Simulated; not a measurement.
Cost and result for the atomization energy of CHGaO$_{2}$ (5 atoms, 3 bonds).

| atom | x (Å) | y (Å) | z (Å) |
| --- | --- | --- | --- |
| O1 | -1.169 | -1.323 | 2.024 |
| C2 | -0.914 | -0.605 | 1.157 |
| O3 | -0.661 | 0.118 | 0.287 |
| Ga4 | 1.773 | 0.275 | -1.354 |
| H5 | 0.971 | 1.536 | -2.115 |

The species carries charge 0 and has multiplicity 1. Correlated methods include outer-core shells of Ga, which these sets cover unevenly. Scalar relativity is left out up to krypton. The bonds changed during the relaxation, so this is another structure than the one it started from. All single points use the PBE0-D4/def2-TZVP geometry. Program: an electronic-structure code. All runs use 2 threads of an Arm Neoverse V1 on a shared host. Times are those of one run each, without the atoms' runs, and a repeat can differ threefold. Electronic energies, without spin–orbit coupling; frozen cores. CCSD(T)/CBS adds CCSD(T) − MP2 in def2-TZVPP to the MP2 limit, and its time is that of the two runs behind it. T1 = 0.016. With those shells the extrapolation isn't a true limit. HSE06 is the plane-wave form, built on full-range PBE exchange.

CCSD(T)/CBS is a level of theory with its own doubt, some kJ/mol a heavy atom from the limit and from the frozen cores, so smaller differences don't rank the functionals.

```
                           level  functions  wall time
          LDA (SPW92)/def2-TZVPP        155      0.8 s
              BLYP-D4/def2-TZVPP        155      1.5 s
 PBE-D4/def2-TZVPP (with forces)        155      1.8 s
             HSE06-D4/def2-TZVPP        155      2.1 s
         CAM-B3LYP-D4/def2-TZVPP        155      2.4 s
                CCSD(T)/def2-SVP         79      2.7 s
               B2PLYP/def2-TZVPP        155      3.5 s
             PBE-QIDH/def2-TZVPP        155      3.7 s
              ωB97X-V/def2-TZVPP        155        6 s
ωB97M-V/def2-TZVPP (with forces)        155        8 s
                  MP2/def2-QZVPP        290       11 s
              CCSD(T)/def2-TZVPP        155       35 s
               CCSD(T)/CBS(def2)          –       46 s
```

What atomization energy does each give, and how far from CCSD(T)/CBS? (Estimate.)

Computed: 
| level | atomization (kJ/mol) | difference from CCSD(T)/CBS | per bond |
| --- | --- | --- | --- |
| LDA (SPW92)/def2-TZVPP | 2311.6 | 387.4 | 129.2 |
| BLYP-D4/def2-TZVPP | 1976.9 | 52.7 | 17.6 |
| PBE-D4/def2-TZVPP (with forces) | 2033.7 | 109.5 | 36.5 |
| HSE06-D4/def2-TZVPP | 1928.6 | 4.4 | 1.5 |
| CAM-B3LYP-D4/def2-TZVPP | 1928.8 | 4.6 | 1.5 |
| CCSD(T)/def2-SVP | 1833.7 | -90.5 | -30.2 |
| B2PLYP/def2-TZVPP | 1917.1 | -7.1 | -2.4 |
| PBE-QIDH/def2-TZVPP | 1897.5 | -26.7 | -8.9 |
| ωB97X-V/def2-TZVPP | 1929.2 | 5.0 | 1.7 |
| ωB97M-V/def2-TZVPP (with forces) | 1931.4 | 7.2 | 2.4 |
| MP2/def2-QZVPP | 1996.9 | 72.7 | 24.3 |
| CCSD(T)/def2-TZVPP | 1867.7 | -56.5 | -18.8 |
| CCSD(T)/CBS(def2) | 1924.2 | 0.0 | 0.0 |

From PBE to PBE0 (25 % exact exchange), in def2-TZVPP and without D4, the atomization energy moves by −106.4 kJ/mol: exact exchange takes away binding that semilocal exchange gives to molecules. At CCSD(T), def2-SVP lies −90.5 kJ/mol from the extrapolated value and def2-TZVPP −56.4 kJ/mol: correlation converges slowly with the basis, and small sets miss more of it in the bonded molecule than in its fragments. Leaving LDA and LC-ωPBE aside and taking each functional with its dispersion term where it has one, the values, not all of them listed here, spread over 244.0 kJ/mol, from BHLYP-D4 to PBE-D4. LDA lies +285.9 kJ/mol from PBE without D4, its usual overbinding.
